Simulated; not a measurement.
Values are calculated unless marked as measured or tabulated.
Question: Bk LXXXIX, configuration [He] 2s2 2p5 (the NIST ground configuration). Code: a radial shooting solver on a logarithmic mesh with Libxc functionals. Model: scalar-relativistic Kohn-Sham, PBE, spin-polarised, spherical densities, finite nucleus; open shells are filled with parallel spins first (spin-orbit coupling, left out, can overturn this in heavy ions); Fermi nuclear charge, rms radius 5.82 fm (estimated from 0.836 A^(1/3) + 0.57 fm). Some entries of the table are withheld. Estimate them.

orbital  occ.  eigenvalue (hartree)  <r> (bohr)
1s up       1             -5223.501     0.01258
1s down     1             -5222.752     0.01258
2s up       1             -1270.699     0.05200
2s down     1             -1269.440     0.05202
2p up       3                   (1)     0.04886
2p down     2                   (2)     0.04889
3s up       0             -525.5671      0.1255
3s down     0             -525.1963      0.1256
3p up       0             -476.3852         (3)
3p down     0             -475.9949         (4)
3d up       0                   (5)      0.1130
3d down     0                   (6)      0.1131

Answer: 
(1) 2p up eigenvalue (hartree): -1101.014
(2) 2p down eigenvalue (hartree): -1099.607
(3) 3p up <r> (bohr): 0.1272
(4) 3p down <r> (bohr): 0.1273
(5) 3d up eigenvalue (hartree): -447.9689
(6) 3d down eigenvalue (hartree): -447.5192

The calculation behind this took 0.13 s (wall time) on one thread (processor not recorded).
